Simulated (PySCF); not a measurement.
# How methods differ on the ionisation energy of Lr(95+)

Lr(95+) [He] 2s2 2p4 [2p1/2^2 2p3/2^2, M_J = 2] → Lr(96+) [He] 2s2 2p3 [2p1/2^2 2p3/2^1, M_J = 3/2], as a difference of total energies. Computed with PySCF 2.14 in an uncontracted even-tempered set (16 s from 100 bohr⁻², ratio 2.4; 14 p from 140 bohr⁻², ratio 2.4; 5 d from 450 bohr⁻², ratio 2.6; 4 f from 670 bohr⁻², ratio 2.6), with the two-component X2C-1e Hamiltonian. Correlated levels: nothing frozen; the 26 highest virtual spinors dropped. "Screened" scales the spin-orbit matrix elements by Boettger's factors to mimic the two-electron term; Breit and QED terms are absent.

| method | ionisation energy (eV) |
| --- | --- |
| GHF (spin-free) | 35110.6 |
| GMP2 (spin-free) | 35112.7 |
| GHF (screened spin-orbit) | 33442.2 |
| GMP2 (screened spin-orbit) | 33443.2 |

For this ion Breit and QED terms and the two-electron picture change, all absent here, outweigh the correlation shift from GHF to GMP2.

The spin-free rows relax to the high-spin LS determinant and lack the spin-orbit shift.

The labels give the starting determinants; with spin-orbit coupling the two ends relaxed to ⟨J²⟩ = 6.00, ⟨L²⟩ = 3.40, ⟨S²⟩ = 1.43 and ⟨J²⟩ = 3.75, ⟨L²⟩ = 2.69, ⟨S²⟩ = 1.47.

For comparison: 33400 ± 400 eV (theoretical estimate listed by NIST; NIST Atomic Spectra Database, ionization energies).
